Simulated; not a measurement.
Species: sum formula GeH4Te4, net charge 0, singlet state. 
Geometry from a B3LYP-D3(BJ)/def2-TZVP optimisation:
SMILES: [TeH][Ge]([TeH])([TeH])[TeH]
```xyz
9

Te     0.2770     2.0565    -1.6251
Ge    -0.0251     0.0315    -0.0413
Te    -1.7917     0.4375     1.8049
Te    -0.6988    -2.1775    -1.2153
Te     2.2576    -0.3728     1.1082
H     -1.2615     1.8766    -2.2341
H     -1.2523     1.9891     2.0724
H     -2.0144    -1.4571    -1.9383
H      3.0408    -0.4881    -0.3572
```
Charge 0, spin multiplicity 1.

Basis-set convergence of Hartree-Fock and CCSD correlation energies (hartree) with the program. Correlated levels leave the core frozen unless marked. Spin-orbit coupling is left out. Frozen are the shells of the preceding noble gas and the d and f shells that filled before the atom's block. Past Kr the def2 sets carry scalar-relativistic core potentials.

```json
[
 {"basis": "def2-SVPD", "functions": "210", "E(HF)": "-3145.49720", "E(corr, CCSD)": "-0.58358"},
 {"basis": "def2-TZVPPD", "functions": "358", "E(HF)": "-3145.80361", "E(corr, CCSD)": "-0.72590"},
 {"basis": "def2-QZVPPD", "functions": "591", "E(HF)": "-3145.85058", "E(corr, CCSD)": "-0.78164"}
]
```

Extrapolating the two largest sets (X = 3 and 4) as X^-3: E(corr) = (64·(-0.78164) - 27·(-0.72590))/37 = -0.8223 Eh, an estimate of the basis-set limit. The largest set recovers 95.1 % of it, the smallest 71.0 %.
